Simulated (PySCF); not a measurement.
Field gradients at the hydrogen positions

C5H8Si.
Cartesian coordinates in Å at the PBE0-D3(BJ)/def2-SVP level; atoms count from 1:
```
atom  x, y, z in Å
C1     2.190   -0.067    0.534
Si2    0.393   -0.088    1.079
C3    -0.638    1.357    0.467
C4    -1.628    0.839   -0.291
C5    -1.657   -0.634   -0.447
C6    -0.687   -1.333    0.181
H7     2.259    0.066   -0.556
H8     2.688   -1.012    0.802
H9     2.739    0.755    1.019
H10    0.321   -0.247    2.567
H11   -0.536    2.431    0.636
H12   -2.394    1.448   -0.786
H13   -2.444   -1.097   -1.053
H14   -0.628   -2.422    0.126
```

Level: PBE0/pcSseg-1 (PySCF, non-relativistic); Q(2H) = 0.00286 b; rigid geometry, the same for H and D, with no vibrational averaging.

**Question.** Rank these positions by the coupling χzz of a deuteron there, largest first.
A. H9 (methyl hydrogen)
B. H10 (Si–H hydrogen)
C. H11 (vinylic hydrogen)

**Answer.** C (211 kHz), A (200 kHz), B (94 kHz).

**Question.** Give the electric field gradient Vzz (the principal value of largest size), its asymmetry and the 2H coupling at each hydrogen.

**Answer.** 
| atom | bonded to | bond length (Å) | Vzz (au) | η | χzz (kHz) |
| --- | --- | --- | --- | --- | --- |
| H7 | C1 | 1.100 | 0.2985 | 0.02 | 201 |
| H8 | C1 | 1.101 | 0.2977 | 0.01 | 200 |
| H9 | C1 | 1.101 | 0.2980 | 0.01 | 200 |
| H10 | Si2 | 1.498 | 0.1394 | 0.00 | 94 |
| H11 | C3 | 1.092 | 0.3141 | 0.03 | 211 |
| H12 | C4 | 1.096 | 0.2997 | 0.05 | 201 |
| H13 | C5 | 1.096 | 0.2995 | 0.05 | 201 |
| H14 | C6 | 1.092 | 0.3140 | 0.02 | 211 |

**Question.** Average by the element that carries the hydrogen.

**Answer.** on C: 204 kHz over 7 positions, mean bond length 1.097 Å; on Si: 94 kHz over 1 position, mean bond length 1.498 Å.

Isolated species at its PBE0-D3(BJ)/def2-SVP geometry, gas phase. With a basis this small, the couplings can be 20 % off.

Time and hardware: the PBE0/pcSseg-1 NMR shielding run behind this (14 atoms in its input) needed 20 s on one thread of Arm Neoverse V1, with a peak memory of 0.86 GiB. The host was shared with other jobs.
